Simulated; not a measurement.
Gas-phase electronic energies from the program, PBE0-D4/def2-TZVP geometries. CCSD(T)/CBS adds triple-zeta CCSD(T) − MP2 to the extrapolated MP2 energy (def2 sets, frozen cores). This one scheme is used for every species. Functionals use def2-TZVPP. One conformer a species, not always the lowest.

Reaction (ligand exchange at a B–N bond): `BN(C)BC` + `N[SiH3]` → `CBN[SiH3]` + `BNC`

`BN(C)BC`:

```xyz
14

B     0.927   -1.844   -0.248
N     0.320   -0.567   -0.222
C     0.275    0.241   -1.439
B    -0.249   -0.065    0.993
C    -0.934    1.333    1.128
H     1.401   -2.248   -1.272
H     0.957   -2.494    0.752
H     0.782    1.198   -1.294
H     0.768   -0.290   -2.253
H    -0.755    0.448   -1.736
H    -0.169   -0.780    1.950
H    -1.918    1.220    1.596
H    -1.050    1.909    0.209
H    -0.355    1.939    1.836
```

`N[SiH3]`:

Cartesian coordinates in Å:
```
N 0.417 -0.887 0.422
Si -0.227 0.504 -0.359
H -0.208 -1.557 0.841
H 1.265 -0.808 0.960
H -1.295 0.052 -1.288
H -0.826 1.539 0.537
H 0.875 1.156 -1.112
```

`CBN[SiH3]`:

Z-matrix (Å, degrees):
```
C
B 1 1.567
H 1 1.096 2 109.8
H 1 1.094 2 115.7 3 -122.1
H 1 1.095 2 109.9 3 115.5
N 2 1.407 1 122.4 3 121.5
H 2 1.203 1 120.0 3 -58.4
Si 6 1.744 2 127.3 1 0.0
H 6 1.009 2 116.8 1 -179.9
H 8 1.486 6 111.6 2 -60.8
H 8 1.486 6 111.5 2 60.4
H 8 1.486 6 107.1 2 179.8
```

`BNC`:

Z-matrix (Å, degrees):
```
C
N 1 1.444
H 1 1.090 2 109.0
H 1 1.094 2 111.6 3 119.5
H 1 1.094 2 111.6 3 -119.5
B 2 1.383 1 126.9 3 0.1
H 2 1.008 1 113.9 3 -179.9
H 6 1.197 2 118.8 1 180.0
H 6 1.199 2 118.9 1 -0.0
```

```json
{"level": "r2SCAN-D4", "ΔE (kcal/mol)": "-10.5"}
{"level": "PBE", "ΔE (kcal/mol)": "-11.5"}
{"level": "r2SCAN", "ΔE (kcal/mol)": "-10.6"}
{"level": "HF/def2-TZVPP", "ΔE (kcal/mol)": "-9.1"}
{"level": "SCS-MP2/def2-TZVPP", "ΔE (kcal/mol)": "-9.2"}
{"level": "CCSD(T)/def2-TZVPP", "ΔE (kcal/mol)": "-9.7"}
{"level": "HF/CBS(def2)", "ΔE (kcal/mol)": "-8.9"}
{"level": "CCSD/CBS(def2)", "ΔE (kcal/mol)": "-9.2"}
```

(1) What does CCSD(T)/CBS give? (Estimate.)

Largest T1 diagnostic among the species: 0.012.

## Answers

(1) Computed: -9.3 kcal/mol. The listed levels differ from it by -1.2, -2.2, -1.3, 0.2, 0.1, -0.4, 0.4, 0.1 kcal/mol.

From PBE to PBE0 (25 % exact exchange), in def2-TZVPP and without D4, ΔE moves by +0.8 kcal/mol.

CCSD(T)/CBS has its own doubt, a few kJ/mol and more with outer-core shells, so smaller differences from it don't rank the levels.

Wall-clock times of runs on species here (7 to 14 atoms): PBE0-D4/def2-TZVPP single point (4 runs), 0.6 to 3.5 s each; r2SCAN-D4/def2-TZVPP single point (4 runs), 1.2 to 6.5 s each; PBE0-D4/def2-TZVP relaxation (4 runs), 4 to 87 s each; PBE0-D4/def2-TZVP vibrational analysis (3 runs), 15 s to 2.7 min each; CCSD(T)/def2-TZVPP single point (4 runs), 3.6 s to 7.4 min each. They ran on 2 to 4 threads of Arm Neoverse V1 or Arm Neoverse V2. The hosts were shared, so the times are rough. The program was a development build.
